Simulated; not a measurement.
Reactions of CH$_{6}$ClNSSi, SMILES `N[SiH](S)CCl`.

Program: an electronic-structure code. Geometries: PBE0-D4/def2-TZVP. ΔE: electronic, gas phase. CBS: MP2 limit from def2 TZ/QZ plus the TZ coupled-cluster correction, frozen cores. This one scheme is used for every species. For Ga outer-core shells are correlated without core-valence functions, which leaves a few kJ/mol of doubt a bond. Scalar relativity is left out up to krypton. One conformer a species, not always the lowest.

(1) Order these by ΔE at CCSD(T)/CBS, lowest first. (Estimate.)
A. `N[SiH](S)CCl` + H₂ → `N[SiH2]S` + `CCl`
B. `N[SiH](S)CCl` + NH₃ → `N[SiH](N)S` + `CCl`
C. `N[SiH](S)CCl` + `[SiH3][GaH][Cl]` → `S[SiH](Cl)CCl` + `[NH2][GaH][SiH3]`
D. `N[SiH](S)CCl` + `C[S][Zn][OH]` → `N[SiH](O)CCl` + `C[S][Zn][SH]`
E. `N[SiH](S)CCl` → `CS[SiH](N)Cl`
F. `N[SiH](S)CCl` + `C[NH][ZnH]` → `CN[SiH](N)S` + `Cl[CH2][ZnH]`
G. `N[SiH](S)CCl` + H–F → `N[SiH](F)CCl` + H₂S
H. `N[SiH](S)CCl` + `O=C[SiH](O)Cl` → `N[SiH](C=O)CCl` + `O[SiH](S)Cl`

Largest T1 diagnostic: 0.015, for `C[NH][ZnH]`.

Answers

(1) E (-118.8 kJ/mol), D (-100.1 kJ/mol), G (-79.4 kJ/mol), B (-63.4 kJ/mol), F (-34.0 kJ/mol), A (-11.7 kJ/mol), H (+6.6 kJ/mol), C (+35.0 kJ/mol).

Wall times of runs on species here: PBE0-D4/def2-TZVP vibrational analysis (16 runs), 0.15 s to 3.1 min each. They ran on 2 to 4 threads of various AMD EPYC, Arm Neoverse and Intel Xeon processors (where recorded). Some shared hosts; development build.
